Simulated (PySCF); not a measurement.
## Telling isomers of C7H12OSi2 apart by NMR

How the numbers were obtained: σ from GIAO-PBE0/pcSseg-1, GFN2-xTB structure, in PySCF 2.14.0 with density-fitted response routines (single conformer, averaged over atoms made equivalent by symmetry, fast rotation or ring inversion, no solvent model, no relativistic terms).

Chemical shifts δ = σref − σ; TMS for ¹H (σref 31.72) and ¹³C (σref 186.93), all at this level. Where no couplings were computed, multiplicities follow the n + 1 count of equivalent neighbours, and m marks all less simple cases (inequivalent or close neighbours, rings, F or P nearby). Shifts are as computed. Against solution values, carbons near 30 ppm lie about +3 ppm off and those near 130 ppm about +5 ppm. Of 1309 compounds with measured shifts, 239 miss one by over three times the rms of a fit or turn the order of signals round; such compounds aren't used in these exercises.

(1) Tabulate the signals of `C#C[Si@H]1C=C(C(C)C)[SiH2]O1`, `CO[SiH2][SiH2]c1ccccc1`, `[SiH3]Cc1cccc(O[SiH3])c1` and their relative energies.

(2) What is the quickest way to tell CO[SiH2][SiH2]c1ccccc1 from [SiH3]Cc1cccc(O[SiH3])c1?

(3) What is the quickest way to tell C#C[Si@H]1C=C(C(C)C)[SiH2]O1 from [SiH3]Cc1cccc(O[SiH3])c1?

(4) What is the quickest way to tell C#C[Si@H]1C=C(C(C)C)[SiH2]O1 from CO[SiH2][SiH2]c1ccccc1?

Results:

(1) 
```tsv
SMILES	carbon types	δC	δH	E rel. (kcal/mol)
C#C[Si@H]1C=C(C(C)C)[SiH2]O1	2×C 3×CH 2×CH3	183.5, 141.5, 102.2, 89.7, 38.4, 25.9, 22.2	6.67 (d, 1H), 5.48 (m, 1H), 5.43 (m, 1H), 5.29 (m, 1H), 2.52 (m, 1H), 1.99 (d, 1H), 1.22 (d, 3H), 1.08 (d, 3H)	6.6
CO[SiH2][SiH2]c1ccccc1	1×C 5×CH 1×CH3	141.0, 135.5, 134.5, 133.2, 56.1	7.74 (d, 2H), 7.55 (m, 2H), 7.55 (m, 1H), 5.14 (t, 2H), 4.71 (t, 2H), 3.71 (s, 3H)	1.5
[SiH3]Cc1cccc(O[SiH3])c1	2×C 4×CH 1×CH2	162.6, 148.6, 134.9, 125.6, 124.3, 114.9, 21.4	7.46 (m, 1H), 7.06 (s, 1H), 7.01 (d, 1H), 6.57 (d, 1H), 5.13 (s, 3H), 3.92 (t, 3H), 2.31 (q, 2H)	0.0
```

Energies are electronic energies at PBE0/pcSseg-1 on these geometries, without zero-point or thermal terms, each for the one conformer computed, which needn't be the lowest.

(2) Count the carbon signals: 5 against 7. The first has a methyl carbon bonded to O (CH3) at 56.1 ppm, the second an sp3 CH2 bonded to Si, on an aromatic ring at 21.4 ppm. Their most deshielded carbons lie at 141.0 and 162.6 ppm.

(3) Both give the same number of carbon signals, but DEPT or the intensities differ. The first has an allylic sp3 CH at 38.4 ppm, the second an sp3 CH2 bonded to Si, on an aromatic ring at 21.4 ppm. Their most deshielded carbons lie at 183.5 and 162.6 ppm. In the proton spectra the most deshielded non-exchanging signals are 6.67 (d, 1H) and 7.46 (m, 1H).

(4) Count the carbon signals: 7 against 5. The first has an allylic sp3 CH at 38.4 ppm, the second a substituted aromatic carbon (C) at 135.5 ppm. Their most deshielded carbons lie at 183.5 and 141.0 ppm. In the proton spectra the most deshielded non-exchanging signals are 6.67 (d, 1H) and 7.74 (d, 2H).

Time and hardware: 3 timed runs behind this (PBE0/pcSseg-1 NMR shielding; inputs of 22 atoms) took 58 s to 1.7 min of wall time each, on one thread of Arm Neoverse N1 or Arm Neoverse V1. The hosts were shared with other jobs, which can slow a run.
